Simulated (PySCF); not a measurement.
NMR parameters of cyclo-(Me2SnNMe)2

cyclo-(Me2SnNMe)2, C6H18N2Sn2, point group C1.

Bonds: Sn1-C2, Sn1-C3, Sn1-N4, Sn1-N9, N4-C5, N4-Sn6, Sn6-C7, Sn6-C8, Sn6-N9, N9-C10. C2 carries H11, H12, H13; C3 carries H14, H15, H16; C5 carries H17, H18, H19; C7 carries H20, H21, H22; C8 carries H23, H24, H25; C10 carries H26, H27, H28.

GIAO calculations in PySCF 2.14.0 with density-fitted response routines on the PBE0-D3(BJ)/def2-SVP structure: isolated species, scalar relativity only through the core potential, equivalent atoms averaged; basis pcSseg-1 (def2-TZVP on Sn).

(1) Give the isotropic shieldings (ppm) with B3LYP, PBE0.

(2) And the chemical shifts, against references computed in the same way?

(3) Which part of the shielding of N4/N9 depends on the functional?

Answers

(1) 
```
                                          atoms                        environment  B3LYP   PBE0
                                          N4/N9         nitrogen bonded to C, 2 Sn  209.1  221.6
                                         C5/C10            carbon bonded to N, 3 H  140.2  146.4
                                    C2/C3/C7/C8           carbon bonded to Sn, 3 H  180.2  186.0
                        H17/H18/H19/H26/H27/H28   hydrogen on a carbon bonded to N  28.35  28.31
H11/H12/H13/H14/H15/H16/H20/H21/H22/H23/H24/H25  hydrogen on a carbon bonded to Sn  31.00  30.91
                             HOMO–LUMO gap (eV)                                  –   4.99   5.45
```

(2) 
```json
{"atoms": "N4/N9", "nucleus, reference": "$^{15}$N, NH3", "B3LYP": "54.4", "PBE0": "44.1"}
{"atoms": "C5/C10", "nucleus, reference": "$^{13}$C, TMS", "B3LYP": "39.0", "PBE0": "38.0"}
{"atoms": "C2/C3/C7/C8", "nucleus, reference": "$^{13}$C, TMS", "B3LYP": "-1.0", "PBE0": "-1.6"}
{"atoms": "H17/H18/H19/H26/H27/H28", "nucleus, reference": "$^{1}$H, TMS", "B3LYP": "3.03", "PBE0": "2.96"}
{"atoms": "H11/H12/H13/H14/H15/H16/H20/H21/H22/H23/H24/H25", "nucleus, reference": "$^{1}$H, TMS", "B3LYP": "0.38", "PBE0": "0.36"}
```

(3) Diamagnetic: B3LYP 337, PBE0 336 ppm; paramagnetic: B3LYP -128, PBE0 -114 ppm. The diamagnetic part, set mainly by inner electrons, hardly moves; the paramagnetic part goes with low-lying magnetically allowed excitations and carries the spread.

Sn is described by an effective core potential, so it has no shielding of its own here; spin–orbit effects on the atoms bonded to it, which can be large, are absent, and the values of these neighbours are rough. Experimental scales use liquid or dissolved standards, which lie at an offset from isolated NH3 (liquid NH3: subtract about 20 ppm).

Wall times with 28 atoms in the input: B3LYP/pcSseg-1 Sn:def2-TZVP NMR shielding, 58 s; PBE0/pcSseg-1 Sn:def2-TZVP NMR shielding, 84 s. They ran on 2 threads of Intel Xeon 6975P-C. This isn't a like-for-like benchmark. The hosts were shared with other jobs.
